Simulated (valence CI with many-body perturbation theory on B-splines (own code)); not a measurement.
Results of a calculation; reference values are marked as such.
# Hyperfine factors and g values of Pa⁸⁴⁺

Level of theory: configuration interaction combined with many-body perturbation theory (CI+MBPT): five valence electrons over a frozen Dirac-Fock core [He], radial functions for each j: 9 s, 9 p, 8 d, 6 f, 3 g, 1 h, with the one-electron correlation potential Σ1, the two-electron term Σ2, the three-electron term Σ3, Breit, model QED; selected CI, second order for the rest (own B-spline code, finite nucleus).

The last digits are not significant, and no measured levels were compared; by estimate large intervals hold to a few tenths of a per cent, small ones and those within an open d or f shell to about a per cent. Among the levels kept, up to 1300 cm⁻¹ of a level comes from second order outside the variational space, and about a tenth of that is noise between levels of different J, which matters for small intervals.

A/g_I is the dipole constant over the nuclear g factor μ/I (μ in nuclear magnetons, uniformly magnetised nucleus), B/Q the quadrupole constant per barn. Both hold the static response of the core; the bare values leave it out. Large factors of s and p1/2 electrons are usually good to 5 to 10 %; those of open d and f shells near neutrality can be off by tens of per cent, and small factors of p3/2, d and f electrons come from cancelling terms and can be off by a factor of two or in sign, in half-filled shells by more. B is blank for J = 1/2, where it vanishes, and for nearly pure S terms. Energies count from the lowest level.

Levels are named by their leading jj configuration (3d3/2^4 stands for four electrons in 3d with j = 3/2), which in mixed levels can hold well under half, so a name can repeat and another be missing. Letters in brackets count levels of one name in rising energy.

| Level | E (eV) | g | A/g_I (MHz) | A/g_I bare | B/Q (MHz/b) | B/Q bare |
| --- | --- | --- | --- | --- | --- | --- |
| (2s^2 2p1/2^2 2p3/2) J=3/2 | 0 | 1.285 | 1630000 | 1670000 | 3340000 | 3340000 |
| (2s^2 2p1/2 2p3/2^2) J=3/2 | 3736 | 1.417 | -2530000 | -2480000 | 103000 | 103000 |
| (2s^2 2p1/2 2p3/2^2) J=5/2 | 3757 | 1.139 | 5840000 | 5850000 | -5840 | -5850 |
| (2s^2 2p1/2 2p3/2^2) J=1/2 | 3833 | 0.584 | 2.26e+07 | 2.25e+07 |  |  |
| (2s 2p1/2^2 2p3/2^2) J=5/2 | 4226 | 1.414 | 1.43e+07 | 1.42e+07 | 246000 | 246000 |
| (2s 2p1/2^2 2p3/2^2) J=1/2 | 4370 | 1.942 | 6.51e+07 | 6.45e+07 |  |  |
| (2s 2p1/2^2 2p3/2^2) J=3/2 | 4371 | 1.150 | -1.11e+07 | -1.09e+07 | -209000 | -209000 |
| (2s^2 2p3/2^3) J=3/2 | 7583 | 1.272 | 1670000 | 1700000 | -3450000 | -3460000 |
| (2s 2p1/2 2p3/2^3) J=3/2 [a] | 8003 | 1.576 | 1.44e+07 | 1.43e+07 | -2640000 | -2650000 |
| (2s 2p1/2 2p3/2^3) J=5/2 | 8046 | 1.262 | 1.86e+07 | 1.85e+07 | -3640000 | -3650000 |
| (2s 2p1/2 2p3/2^3) J=1/2 | 8144 | 1.313 | -2.66e+07 | -2.63e+07 |  |  |
| (2s 2p1/2 2p3/2^3) J=3/2 [b] | 8148 | 0.974 | 129000 | 226000 | -1220000 | -1220000 |
| (2p1/2^2 2p3/2^3) J=3/2 | 8689 | 1.279 | 1570000 | 1640000 | -3380000 | -3380000 |
| (2s 2p3/2^4) J=1/2 | 11912 | 1.887 | 6.56e+07 | 6.50e+07 |  |  |
| (2p1/2 2p3/2^4) J=1/2 | 12468 | 0.584 | 2.27e+07 | 2.26e+07 |  |  |
| (2s^2 2p1/2^2 3s) J=1/2 | 13219 | 1.973 | 1.88e+07 | 1.87e+07 |  |  |
| (2s^2 2p1/2^2 3p1/2) J=1/2 | 13368 | 0.631 | 6820000 | 6800000 |  |  |
| (2s^2 2p1/2^2 3p3/2) J=3/2 | 14487 | 1.311 | 494000 | 507000 | 1050000 | 1060000 |
| (2s^2 2p1/2^2 3d3/2) J=3/2 | 14601 | 0.774 | 286000 | 286000 | 191000 | 192000 |
| (2s^2 2p1/2^2 3d5/2) J=5/2 | 14875 | 1.179 | 98300 | 98300 | 190000 | 192000 |
| (2s^2 2p1/2 2p3/2 3s) J=3/2 [a] | 16984 | 1.635 | 3040000 | 3030000 | 2180000 | 2180000 |
| (2s^2 2p1/2 2p3/2 3s) J=1/2 | 16998 | 1.277 | -1.11e+07 | -1.10e+07 |  |  |
| (2s^2 2p1/2 2p3/2 3s) J=5/2 | 17003 | 1.280 | 9310000 | 9290000 | 3310000 | 3320000 |
| (2s^2 2p1/2 2p3/2 3s) J=3/2 [b] | 17013 | 0.924 | 5400000 | 5430000 | 1900000 | 1900000 |
| (2s^2 2p1/2 2p3/2 3p1/2) J=1/2 | 17130 | 1.718 | -7080000 | -7000000 |  |  |
| (2s^2 2p1/2 2p3/2 3p1/2) J=3/2 [a] | 17136 | 1.103 | 4280000 | 4300000 | 669000 | 670000 |
| (2s^2 2p1/2 2p3/2 3p1/2) J=5/2 | 17147 | 1.015 | 6910000 | 6910000 | 3300000 | 3300000 |
| (2s^2 2p1/2 2p3/2 3p1/2) J=3/2 [b] | 17213 | 1.278 | 2570000 | 2590000 | 3350000 | 3360000 |
| (2s 2p1/2^2 2p3/2 3s) J=5/2 | 17422 | 1.556 | 1.78e+07 | 1.77e+07 | 3370000 | 3370000 |
| (2s 2p1/2^2 2p3/2 3s) J=3/2 [a] | 17462 | 1.387 | 1.99e+07 | 1.97e+07 | 1790000 | 1800000 |
| (2s 2p1/2^2 2p3/2 3s) J=1/2 | 17552 | 0.818 | -2.53e+07 | -2.50e+07 |  |  |
| (2s 2p1/2^2 2p3/2 3s) J=3/2 [b] | 17566 | 1.357 | -5880000 | -5760000 | 2410000 | 2410000 |
| (2s 2p1/2^2 2p3/2 3p1/2) J=5/2 | 17583 | 1.291 | 1.54e+07 | 1.53e+07 | 3320000 | 3330000 |
| (2s 2p1/2^2 2p3/2 3p1/2) J=3/2 [a] | 17584 | 1.618 | 1.98e+07 | 1.97e+07 | 2320000 | 2330000 |
| (2s 2p1/2^2 2p3/2 3p1/2) J=1/2 | 17700 | 1.258 | -2.13e+07 | -2.10e+07 |  |  |
| (2s 2p1/2^2 2p3/2 3p1/2) J=3/2 [b] | 17701 | 0.948 | -7410000 | -7270000 | 1840000 | 1840000 |
| (2s^2 2p1/2 2p3/2 3p3/2) J=5/2 [a] | 18237 | 1.393 | -1920000 | -1880000 | 3620000 | 3630000 |
| (2s^2 2p1/2 2p3/2 3p3/2) J=1/2 [a] | 18242 | 1.543 | -6160000 | -6110000 |  |  |
| (2s^2 2p1/2 2p3/2 3p3/2) J=3/2 [a] | 18247 | 1.084 | 7570000 | 7560000 | -2080000 | -2090000 |
| (2s^2 2p1/2 2p3/2 3p3/2) J=7/2 | 18252 | 1.195 | 4170000 | 4180000 | 4400000 | 4400000 |

(1) Take the isotope of mass number 231, with I = 3/2, μ = 1.99 μN and Q = -1.72 b. What is the hyperfine structure of (2s^2 2p1/2^2 2p3/2) J=3/2?

Results:

(1) From the table A = 2170000 MHz, B = -5740000 MHz. Shifts from the centre of gravity in MHz: F = 0: -1.53e+07, F = 1: -7400000, F = 2: 2680000, F = 3: 3450000.

The calculation behind this took 2.8 min on one thread of Arm Neoverse V1. The host was shared, so the time is rough.
